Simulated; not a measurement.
Reactions of C2H7FOSi, SMILES `FCOC[SiH3]`.

Isolated molecules relaxed with PBE0-D4/def2-TZVP; ΔE leaves out vibrations. CCSD(T)/CBS is the MP2 limit (def2-TZVPP, def2-QZVPP) plus CCSD(T) − MP2 in def2-TZVPP, frozen cores. This one scheme is used for every species. Double bonds are as drawn, so ΔE can hold a change between cis and trans. Functionals use def2-TZVPP. Elements past krypton have def2 core potentials. For Se, Sn outer-core shells are correlated without core-valence functions, which leaves a few kJ/mol of doubt a bond. Scalar relativity is left out up to krypton. One conformer a species, not always the lowest.

```tsv
reaction	CCSD(T)/CBS(def2) (kJ/mol)
`FCOC[SiH3]` + `O[SiH2]F` → `F[SiH2]OC[SiH3]` + `OCF`	11
`FCOC[SiH3]` + `C#C[SeH]` → `C#C[Se][SiH3]` + `COCF`	-87
`FCOC[SiH3]` + `C=C[Si](O)(O)O` → `C=C[Si](O)(O)O[SiH3]` + `COCF`	?
`FCOC[SiH3]` + `BNCC=C` → `BN([SiH3])CC=C` + `COCF`	-57
`FCOC[SiH3]` + `[CH3][SnH3]` → `[CH3][SnH2][CH2][SiH3]` + `OCF`	?
`FCOC[SiH3]` + `C/C=C/CCC` → `C/C=C\C[SiH3]` + `CCCOCF`	?
`FCOC[SiH3]` + `BN=CO` → `B/N=C(/O)[SiH3]` + `COCF`	-14
`FCOC[SiH3]` → `CO[SiH](C)F`	-407
`FCOC[SiH3]` + H–F → `FCOCF` + SiH₄	34
`FCOC[SiH3]` + `COCS` → `COCS[SiH3]` + `COCF`	-79
```

(1) Fill in the missing values. (An estimate is asked.)

Largest T1 diagnostic: 0.015, for `BN=CO`.

Results:

(1) The program gave: `FCOC[SiH3]` + `C=C[Si](O)(O)O` → `C=C[Si](O)(O)O[SiH3]` + `COCF`: -124.9 kJ/mol; `FCOC[SiH3]` + `[CH3][SnH3]` → `[CH3][SnH2][CH2][SiH3]` + `OCF`: -102.1 kJ/mol; `FCOC[SiH3]` + `C/C=C/CCC` → `C/C=C\C[SiH3]` + `CCCOCF`: -23.5 kJ/mol.

Wall times of runs on species here (2 to 18 atoms): PBE0-D4/def2-TZVPP single point (24 runs), 0.15 to 6.5 s each on 2 to 4 threads, plus one NVIDIA H100 GPU for 4 of the runs; PBE0-D4/def2-TZVP vibrational analysis (15 runs), 1.2 s to 3.7 min each on 2 to 4 threads. They ran on various AMD EPYC, Arm Neoverse and Intel Xeon processors (where recorded). Some hosts and some GPUs were shared, so the times are rough. The program was a development build.
